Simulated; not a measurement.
Fl, 114 electrons, occupied as [Rn] 5f14 6d10 7s2 7p1 7d1 (a chosen configuration; the ground configuration is not known).

Method: non-relativistic Kohn-Sham, PBEsol, spin-polarised, spherical densities, point nucleus; open shells are filled with parallel spins first (spin-orbit coupling, left out, can overturn this in heavy ions); relativity is left out, which matters for an element this heavy; computed with a radial shooting solver on a logarithmic mesh with Libxc functionals.

Energy parts (hartree):
part                        energy
total                  -42690.0927
kinetic                 42682.6852
electron-nucleus      -101120.8169
Hartree                 16358.5553
exchange-correlation     -610.5163

Orbitals (lengths in bohr, moments of r in powers of bohr; r(max) is where P^2 peaks):
orbital  occ.  eigenvalue (hartree)   <1/r>    r(max)
1s up       1             -5761.152   113.4  0.008803
1s down     1             -5761.152   113.4  0.008803
2s up       1             -1044.263   27.14   0.04736
2s down     1             -1044.263   27.14   0.04736
2p up       3             -1017.436   27.20   0.03655
2p down     3             -1017.436   27.20   0.03655
3s up       1             -283.3747   10.89    0.1264
3s down     1             -283.3746   10.89    0.1264
3p up       3             -269.6046   10.87    0.1179
3p down     3             -269.6045   10.87    0.1179
3d up       5             -243.8282   10.85   0.09105
3d down     5             -243.8280   10.85   0.09105
4s up       1             -81.03242   5.142    0.2682
4s down     1             -81.03222   5.142    0.2682
4p up       3             -74.20320   5.079    0.2635
4p down     3             -74.20299   5.079    0.2635
4d up       5             -61.34394   4.959    0.2493
4d down     5             -61.34373   4.959    0.2493
4f up       7             -43.19441   4.788    0.2036
4f down     7             -43.19422   4.788    0.2036
5s up       1             -20.42041   2.556    0.5222
5s down     1             -20.42003   2.556    0.5222
5p up       3             -17.39620   2.477    0.5293
5p down     3             -17.39580   2.477    0.5293
5d up       5             -11.87648   2.308    0.5439
5d down     5             -11.87603   2.308    0.5439
5f up       7              -4.74326   1.993    0.5723
5f down     7              -4.74266   1.993    0.5723
6s up       1              -3.64411   1.180     1.039
6s down     1              -3.64297   1.180     1.039
6p up       3              -2.60682   1.089     1.098
6p down     3              -2.60554   1.089     1.098
6d up       5              -0.95057  0.8669     1.276
6d down     5              -0.94702  0.8694     1.275
7s up       1              -0.41355  0.4413     2.461
7s down     1              -0.38775  0.4474     2.434
7p up       1              -0.21872  0.3582     2.921
7p down     0              -0.18822  0.3614     2.881
7d up       1              -0.02755  0.1669     5.722

The highest occupied level is 7d up at -0.750 eV. The configuration is held as typed, so some empty levels lie below it. The electron density at the nucleus is 1.077e+06 e/bohr^3. The spin density at the nucleus is -1.404 e/bohr^3 (1s -0.025, 2s 0.003, 3s 0.005, 4s 0.000, 5s 0.000, 6s 0.005, 7s -1.392). The density falls to 0.001 e/bohr^3 at r = 5.02 bohr. Summed over all electrons, <r^2> = 151.8 bohr^2, which gives a Langevin (diamagnetic) susceptibility term of -120 x 10^-6 cm^3/mol.

Timing: the calculation behind this took 0.42 s of wall time on one thread (processor not recorded).
